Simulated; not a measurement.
Reactions of FGaH₂OS, SMILES `[OH][Ga]([F])[SH]`.

Calculated with an electronic-structure code (gas phase, PBE0-D4/def2-TZVP geometries, no zero-point term in ΔE). CCSD(T)/CBS is the MP2 limit (def2-TZVPP, def2-QZVPP) plus CCSD(T) − MP2 in def2-TZVPP, frozen cores. This one scheme is used for every species. Functionals use def2-TZVPP. No spin–orbit coupling; open shells (•) take unrestricted orbitals. Elements past krypton have def2 core potentials. For As, Ga, In, Se outer-core shells are correlated without core-valence functions, which leaves a few kJ/mol of doubt a bond. Scalar relativity is left out up to krypton. One conformer a species, not always the lowest.

```
                                                                                   reaction  ωB97M-V (kJ/mol)  MP2/CBS(def2) (kJ/mol)  PBE-D4 (kJ/mol)  CCSD(T)/CBS(def2) (kJ/mol)
                         `[OH][Ga]([F])[SH]` + `C[SiH3]` → `[OH][Ga]([F])[CH2][SiH3]` + H₂S                83                      80               84                          78
               `[OH][Ga]([F])[SH]` + `S=C[SiH2][SeH]` → `[F][Ga]([SH])[SeH]` + `O[SiH2]C=S`               -87                     -81              -81                         -83
                                     `[OH][Ga]([F])[SH]` + H₂O → `[OH][Ga]([OH])[SH]` + H–F                31                      22               29                          25
                         `[OH][Ga]([F])[SH]` + dimethylamine → `C[N](C)[Ga]([OH])[F]` + H₂S                52                      45               55                          46
                                            `[OH][Ga]([F])[SH]` + H₂ → `[F][GaH][SH]` + H₂O                28                      38               29                          31
                     `[OH][Ga]([F])[SH]` + `CC(C)CCCl` → `C[CH](C)[Ga]([OH])[SH]` + `FCCCl`               152                     158              141                         150
`[OH][Ga]([F])[SH]` + `C[N](C)[In]([F])[SH]` → `C[N](C)[Ga]([OH])[F]` + `[F][In]([SH])[SH]`               -33                     -31              -31                         -31
                          `[OH][Ga]([F])[SH]` + `N[AsH]S` → `[F][Ga]([SH])[SH]` + `N[AsH]O`               -13                      -8              -11                         -10
                            `[OH][Ga]([F])[SH]` + silanol → `[OH][Ga]([SH])[O][SiH3]` + H–F                17                       5               18                           6
                                             `[OH][Ga]([F])[SH]` → `[OH][Ga][F]`• + `[SH]`•               358                     387              349                         373
```

Largest T1 diagnostic: 0.018, for `[OH][Ga][F]`•.

Wall times of runs on species here (2 to 17 atoms): PBE-D4/def2-TZVPP single point (26 runs), 0.1 to 20 s each on 2 to 4 threads, plus one NVIDIA H100 GPU for 4 of the runs; wB97M-V/def2-TZVPP single point (26 runs), 0.15 to 18 s each on 2 to 4 threads, plus one NVIDIA H100 GPU for 4 of the runs; CCSD(T)/def2-TZVPP single point (26 runs), 0.1 s to 5.1 min each on 2 to 4 threads, plus one NVIDIA H100 GPU for 8 of the runs; PBE0-D4/def2-TZVP vibrational analysis (17 runs), 0.15 s to 3 min each on 2 to 4 threads, plus one NVIDIA H100 GPU for one of the runs. They ran on various AMD EPYC and Arm Neoverse processors (where recorded). Some hosts and some GPUs were shared, so the times are rough. The program was a development build.
